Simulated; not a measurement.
Sb2+, 49 electrons, occupied as [Kr] 4d10 5s2 5p0.5 6s0.5 (fractional occupations, a model configuration).

All-electron calculation, scalar-relativistic Kohn-Sham, r2SCAN, spin-polarised, spherical densities, finite nucleus; open shells are filled with parallel spins first (spin-orbit coupling, left out, can overturn this in heavy ions); meta-GGA in the generalised Kohn-Sham scheme; Fermi nuclear charge, rms radius 4.6802 fm. Program: a radial shooting solver on a logarithmic mesh with Libxc functionals.

Energy parts (Ry):
| part | energy |
|---|---|
| total | -12962.10765 |
| kinetic | 13557.09573 |
| electron-nucleus | -31274.37065 |
| Hartree | 5095.32151 |
| exchange-correlation | -340.15424 |

Orbitals (lengths in bohr, moments of r in powers of bohr):
orbital  occ.  eigenvalue (Ry)      <r^4>      <r>
1s up       1        -2232.960  3.131e-06  0.02843
1s down     1        -2232.958  3.131e-06  0.02843
2s up       1        -342.2730  0.0005401   0.1226
2s down     1        -342.2730  0.0005401   0.1226
2p up       3        -307.2103  0.0003898   0.1071
2p down     3        -307.2092  0.0003898   0.1071
3s up       1        -68.80964    0.02359   0.3298
3s down     1        -68.80840    0.02359   0.3298
3p up       3        -57.29924    0.02497   0.3283
3p down     3        -57.29765    0.02497   0.3283
3d up       5        -39.76763    0.02253   0.3054
3d down     5        -39.76610    0.02252   0.3054
4s up       1        -12.74973     0.7459   0.7923
4s down     1        -12.74585     0.7456   0.7924
4p up       3         -9.21091      1.061   0.8531
4p down     3         -9.20720      1.058   0.8529
4d up       5         -4.04645      2.695    1.024
4d down     5         -4.03822      2.653    1.021
5s up       1         -2.32079      34.61    2.069
5s down     1         -2.27691      34.10    2.066
5p up     0.5         -1.59305      73.24    2.462
5p down     0         -1.52640      59.55    2.382
6s up     0.5         -0.80832      876.1    4.780
5d up       0         -0.76184      442.9    3.849
6p up       0         -0.61569       1512    5.442

The highest occupied level is 6s up at -10.998 eV. The configuration is held as typed, so some empty levels lie below it. The spin density at the nucleus is 5.411 e/bohr^3 (1s -0.059, 2s 0.072, 3s 0.066, 4s 0.219, 5s -0.498, 6s 5.611). The density falls to 0.001 e/bohr^3 at r = 4.17 bohr. Summed over all electrons, <r^2> = 46.61 bohr^2, which gives a Langevin (diamagnetic) susceptibility term of -36.9 x 10^-6 cm^3/mol.

The run behind this took 0.36 s of wall time on one thread (processor not recorded).
